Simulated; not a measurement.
Reactions of `C#[C][Zr]([Cl])([Cl])[Cl]`.

Computed with an electronic-structure code on PBE0-D4/def2-TZVP structures; ΔE is electronic, products minus reactants. CBS: MP2 limit from def2 TZ/QZ plus the TZ coupled-cluster correction, frozen cores. This one scheme is used for every species. Elements past krypton have def2 core potentials. For Br, Ge, I, In, Zr outer-core shells are correlated without core-valence functions, which leaves a few kJ/mol of doubt a bond. Scalar relativity is left out up to krypton. Each species was taken in one conformer, which may not be the lowest.

| reaction | CCSD(T)/def2-SVP (kcal/mol) |
| --- | --- |
| `C#[C][Zr]([Cl])([Cl])[Cl]` + CH₃OH → `C#[C][Zr]([Cl])([Cl])[O]C` + HCl | -3.6 |
| `C#[C][Zr]([Cl])([Cl])[Cl]` + HBr → `[Cl][Zr]([Cl])([Cl])[Br]` + `C#C` | -30.0 |
| `C#[C][Zr]([Cl])([Cl])[Cl]` + CH₃NH₂ → `C[NH][Zr]([Cl])([Cl])[Cl]` + `C#C` | -15.3 |
| `C#[C][Zr]([Cl])([Cl])[Cl]` + H–F → `C#[C][Zr]([F])([Cl])[Cl]` + HCl | -6.7 |
| `C#[C][Zr]([Cl])([Cl])[Cl]` + `CBr` → `[Cl][Zr]([Cl])([Cl])[Br]` + `C#CC` | -43.2 |
| `C#[C][Zr]([Cl])([Cl])[Cl]` + `[F][Ge]([F])([F])[F]` → `[F][Zr]([Cl])([Cl])[Cl]` + `C#[C][Ge]([F])([F])[F]` | -27.5 |
| `C#[C][Zr]([Cl])([Cl])[Cl]` + `C[O][In]([CH3])[NH2]` → `C#[C][Zr]([Cl])([Cl])[O]C` + `[CH3][In]([NH2])[Cl]` | -27.3 |
| `C#[C][Zr]([Cl])([Cl])[Cl]` + NH₃ → `[NH2][Zr]([Cl])([Cl])[Cl]` + `C#C` | -11.7 |
| `C#[C][Zr]([Cl])([Cl])[Cl]` + HI → `[Cl][Zr]([Cl])([Cl])[I]` + `C#C` | -27.0 |
| `C#[C][Zr]([Cl])([Cl])[Cl]` + H₂O → `[OH][Zr]([Cl])([Cl])[Cl]` + `C#C` | -30.5 |

(1) Give the CCSD(T)/CBS values in the same order. (An estimate is asked.)

Largest T1 diagnostic: 0.016, for `C#[C][Zr]([F])([Cl])[Cl]`.

Results:

(1) Computed: 0.3, -32.5, -13.9, -2.6, -41.4, -27.4, -23.3, -10.7, -30.4, -26.4 kcal/mol.

Wall-clock times of runs on species here (2 to 13 atoms): CCSD(T)/def2-SVP single point (24 runs), 0.1 to 20 s each on 2 to 4 threads, plus one NVIDIA H100 GPU for 3 of the runs; PBE0-D4/def2-TZVP vibrational analysis (24 runs), 0.8 s to 5.7 min each on 2 to 4 threads, plus one NVIDIA H100 GPU for 3 of the runs. They ran on various AMD EPYC, Arm Neoverse and Intel Xeon processors (where recorded). Some hosts and some GPUs were shared with other jobs. The program was a development build.
